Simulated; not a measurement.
The dubnium ion Db4+, configuration [Hg] 5f14 6p5.75 6d1 7p0.25 (fractional occupations, a model configuration).

Calculated with a radial shooting solver on a logarithmic mesh with Libxc functionals: scalar-relativistic Kohn-Sham, r2SCAN, spin-polarised, spherical densities, finite nucleus; open shells are filled with parallel spins first (spin-orbit coupling, left out, can overturn this in heavy ions); meta-GGA in the generalised Kohn-Sham scheme; Fermi nuclear charge, rms radius 5.96 fm (estimated from 0.836 A^(1/3) + 0.57 fm).

Energy parts (eV):
part                       energy
total                 -1073481.64
kinetic                1351266.13
electron-nucleus      -2794653.53
Hartree                 386286.72
exchange-correlation    -16380.96

Orbitals (lengths in bohr, moments of r in powers of bohr; <r^-3> diverges for s and p1/2):
\begin{tabular}{lrrr}
orbital & occ. & eigenvalue (eV) & <r^-3> \\ \hline
1s up & 1 & -161837.3 & - \\
1s down & 1 & -161837.2 & - \\
2s up & 1 & -32015.59 & - \\
2s down & 1 & -32015.54 & - \\
2p up & 3 & -25097.73 & 85420 \\
2p down & 3 & -25097.67 & 85420 \\
3s up & 1 & -8463.904 & - \\
3s down & 1 & -8463.899 & - \\
3p up & 3 & -6593.271 & 21900 \\
3p down & 3 & -6593.264 & 21900 \\
3d up & 5 & -5293.113 & 2101 \\
3d down & 5 & -5293.085 & 2101 \\
4s up & 1 & -2360.593 & - \\
4s down & 1 & -2360.551 & - \\
4p up & 3 & -1751.982 & 6172 \\
4p down & 3 & -1751.948 & 6172 \\
4d up & 5 & -1254.059 & 553.7 \\
4d down & 5 & -1254.015 & 553.7 \\
4f up & 7 & -767.9153 & 128.7 \\
4f down & 7 & -767.8730 & 128.7 \\
5s up & 1 & -598.5061 & - \\
5s down & 1 & -598.3730 & - \\
5p up & 3 & -401.7320 & 1638 \\
5p down & 3 & -401.6392 & 1638 \\
5d up & 5 & -226.4908 & 126.5 \\
5d down & 5 & -226.4095 & 126.5 \\
6s up & 1 & -127.1061 & - \\
6s down & 1 & -126.5295 & - \\
6p up & 3 & -78.8954 & 277.7 \\
6p down & 2.75 & -77.8366 & 282.7 \\
5f up & 7 & -65.6379 & 18.21 \\
5f down & 7 & -65.3506 & 18.34 \\
6d up & 1 & -39.4941 & 12.95 \\
7s up & 0 & -38.3505 & - \\
6d down & 0 & -37.8435 & 13.38 \\
7s down & 0 & -36.4269 & - \\
7p up & 0.25 & -27.6489 & 50.90 \\
7d up & 0 & -17.8567 & 3.177 \\
6f up & 0 & -16.9714 & 0.7001 \\
\end{tabular}

The highest occupied level is 7p up at -27.649 eV. The configuration is held as typed, so some empty levels lie below it. Spin moment in Bohr magnetons: 1.5. Summed over all electrons, <r^2> = 46.32 bohr^2, which gives a Langevin (diamagnetic) susceptibility term of -36.7 x 10^-6 cm^3/mol. The spin density at the nucleus is -54.78 e/bohr^3 (1s -2.14, 2s -1.52, 3s 3.26, 4s 3.67, 5s 3.52, 6s -61.56). The density falls to 0.001 e/bohr^3 at r = 3.53 bohr. The electron density at the nucleus is 2.136e+07 e/bohr^3 (large components only).

The calculation behind this needed 0.36 s (wall time) on one thread (processor not recorded).
